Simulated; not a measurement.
Species: the lithium ion Li2+. Configuration: 2s1 (not the ground configuration). Calculated with a radial shooting solver on a logarithmic mesh with Libxc functionals: scalar-relativistic Kohn-Sham, AM05, spin-polarised, spherical densities, finite nucleus; open shells are filled with parallel spins first; Fermi nuclear charge, rms radius 2.444 fm.

Unscreened Slater integrals over Kohn-Sham orbitals (cm^-1). They are taken over the spin-up orbitals. Empty in this configuration: 1s.

integral,value
"F0(2s,2s)",100400
"F0(2s,1s)",139700
"G0(2s,1s)",14377
"F0(1s,1s)",427510

Timing: the run behind this needed 0.07 s of wall time on one thread (processor not recorded).
